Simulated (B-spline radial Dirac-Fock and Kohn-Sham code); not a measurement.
These are calculated numbers from a radial atomic solver; the model is relaxed Dirac-Fock hole states (ΔSCF) with Breit and QED corrections and a finite nucleus. Free atoms and ions in their tabulated ground configurations, energies from the vacuum level.

**Question.** Order these levels by binding energy, lowest first.
A. Ag⁵⁺ 4p1/2
B. Pt³⁺ 5p3/2
C. Bi²⁺ 4f7/2
D. Hg²⁺ 5p1/2
E. Ra⁶⁺ 5d5/2
F. Re²⁺ 5s

**Answer.** B (97.68 eV), D (111.7 eV), F (114.1 eV), E (140.9 eV), A (149.5 eV), C (182.9 eV).
